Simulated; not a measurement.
The magnesium ion Mg11+, 1 electrons, occupied as 1s1.

Calculated with a radial shooting solver on a logarithmic mesh with Libxc functionals: non-relativistic Kohn-Sham, PBE, spin-polarised, spherical densities, point nucleus; open shells are filled with parallel spins first.

Energy parts (hartree):
part                      energy
total                  -71.92821
kinetic                 71.92195
electron-nucleus      -143.92119
Hartree                  3.74370
exchange-correlation    -3.67268

Orbitals (lengths in bohr, moments of r in powers of bohr; r(max) is where P^2 peaks):
orbital	occ.	eigenvalue (hartree)	r(max)	<r^2>
1s up	1	-69.19433	0.08321	0.02097
2p up	0	-16.07826	0.3427	0.2222

The highest occupied level is 1s up at -1882.9 eV. Summed over all electrons, <r^2> = 0.02097 bohr^2, which gives a Langevin (diamagnetic) susceptibility term of -0.0166 x 10^-6 cm^3/mol. Spin moment in Bohr magnetons: 1. The electron density at the nucleus is 551.9 e/bohr^3. Virial ratio -V/T = 2.00009. The spin density at the nucleus is 551.9 e/bohr^3 (1s 551.9), a Fermi contact field of 2.89e+04 T. For comparison, the ionisation energy in NIST's Atomic Spectra Database is 1962.7 eV (theoretical). In exact Kohn-Sham theory the highest level is minus the ionisation energy, but local and semilocal functionals leave it too shallow, through self-interaction and a potential that decays too fast; potentials with the right tail come closer.

The calculation behind this took 0.03 s (wall time) on one thread (processor not recorded).
